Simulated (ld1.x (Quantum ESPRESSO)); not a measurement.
How hard is this Pu TM potential?

ld1.x (Quantum ESPRESSO) 7.5 input, shortened:

```
&input
   title='Pu', zed=94., rel=1, dft='PBE', iswitch=3,
   config='[Rn] 5f6 6d0 7s1.75 7p0.25'
 /
 &inputp
   pseudotype=2, tm=.true., lloc=2,
   nlcc=.true., rcore=1.20
 /
4
7S  1  0   1.75   0.00  3.65  3.65  0.0
6P  2  1   6.00   0.00  2.50  2.50  0.0
5F  4  3   6.00   0.00  1.35  1.35  0.0
6D  3  2   0.00   0.00  2.35  2.35  0.0
 &test
   configts(1)='5f6 6p6 6d0 7s1.75 7p0.25'
 /
```

Occupied shells without a wave of their own: 7p. They enter only through the test configuration that unscreens the potential, and ld1.x also counts them in the model core charge.

The pseudo-atom Hamiltonian at the reference potential is diagonalised in spherical Bessel functions j_l(qr) that vanish at 20 bohr, with q² up to the cutoff. All-electron valence levels (Ry): 7s -0.3020, 6p -1.6751, 7p -0.0855, 5f -0.1741, 6d -0.1189.

How do the lowest levels (Ry) of each channel move with the cutoff, and are there ghosts?

```json
{"cutoff (Ry)": "8", "s #1": "-0.3016", "s #2": "-0.1984", "p #1": "-1.6601", "p #2": "-0.0853", "p #3": "0.0377", "f #1": "0.0789", "d #1": "-0.1148", "d #2": "0.0382", "Σ f·Δε (mRy)": "1608.6"}
{"cutoff (Ry)": "12", "s #1": "-0.3019", "s #2": "-0.2061", "p #1": "-1.6672", "p #2": "-0.0866", "p #3": "0.0371", "f #1": "0.0789", "d #1": "-0.1183", "d #2": "0.0377", "Σ f·Δε (mRy)": "1565.0"}
{"cutoff (Ry)": "18", "s #1": "-0.3020", "s #2": "-0.2127", "p #1": "-1.6731", "p #2": "-0.0868", "p #3": "0.0370", "f #1": "0.0789", "d #1": "-0.1186", "d #2": "0.0377", "Σ f·Δε (mRy)": "1529.9"}
{"cutoff (Ry)": "30", "s #1": "-0.3020", "s #2": "-0.2135", "p #1": "-1.6749", "p #2": "-0.0869", "p #3": "0.0369", "f #1": "0.0789", "d #1": "-0.1188", "d #2": "0.0377", "Σ f·Δε (mRy)": "1518.6"}
{"cutoff (Ry)": "40", "s #1": "-0.3020", "s #2": "-0.2136", "p #1": "-1.6751", "p #2": "-0.0869", "p #3": "0.0369", "f #1": "0.0788", "d #1": "-0.1189", "d #2": "0.0377", "Σ f·Δε (mRy)": "1517.3"}
{"cutoff (Ry)": "50", "s #1": "-0.3020", "s #2": "-0.2136", "p #1": "-1.6751", "p #2": "-0.0869", "p #3": "0.0369", "f #1": "0.0787", "d #1": "-0.1189", "d #2": "0.0377", "Σ f·Δε (mRy)": "1516.4"}
{"cutoff (Ry)": "60", "s #1": "-0.3020", "s #2": "-0.2136", "p #1": "-1.6751", "p #2": "-0.0869", "p #3": "0.0369", "f #1": "0.0781", "d #1": "-0.1189", "d #2": "0.0377", "Σ f·Δε (mRy)": "1512.9"}
{"cutoff (Ry)": "80", "s #1": "-0.3020", "s #2": "-0.2136", "p #1": "-1.6751", "p #2": "-0.0869", "p #3": "0.0369", "f #1": "-0.0869", "d #1": "-0.1189", "d #2": "0.0377", "Σ f·Δε (mRy)": "522.5"}
{"cutoff (Ry)": "110", "s #1": "-0.3020", "s #2": "-0.2136", "p #1": "-1.6751", "p #2": "-0.0869", "p #3": "0.0369", "f #1": "-0.1690", "d #1": "-0.1189", "d #2": "0.0377", "Σ f·Δε (mRy)": "30.4"}
{"cutoff (Ry)": "140", "s #1": "-0.3020", "s #2": "-0.2136", "p #1": "-1.6751", "p #2": "-0.0869", "p #3": "0.0369", "f #1": "-0.1739", "d #1": "-0.1189", "d #2": "0.0377", "Σ f·Δε (mRy)": "0.9"}
{"cutoff (Ry)": "180", "s #1": "-0.3020", "s #2": "-0.2136", "p #1": "-1.6751", "p #2": "-0.0869", "p #3": "0.0369", "f #1": "-0.1740", "d #1": "-0.1189", "d #2": "0.0377", "Σ f·Δε (mRy)": "0.3"}
{"cutoff (Ry)": "400", "s #1": "-0.3020", "s #2": "-0.2136", "p #1": "-1.6751", "p #2": "-0.0869", "p #3": "0.0369", "f #1": "-0.1740", "d #1": "-0.1189", "d #2": "0.0377", "Σ f·Δε (mRy)": "0.0"}
```

Result: ghost state, extra bound levels that the all-electron valence spectrum of the same l lacks: s at -2.91 eV (a true bound ghost makes a file unfit for plane-wave use); 10 mRy is reached at 120 Ry and 1 mRy at 140 Ry.

Note: ghost state, extra bound levels that the all-electron valence spectrum of the same l lacks: s at -2.91 eV. A true bound ghost makes a file unfit for plane-wave use. ld1.x takes every shell without a wave as core, so the model core holds the 7p electrons as well and exchange and correlation see them twice. This cancels in the reference configuration, but the file is broken for other ones, and its errors say nothing about a proper core correction. 1 of 7 tests not solved or not reliable.

The calculation behind this took 3.7 s of wall time on one thread (processor not recorded).
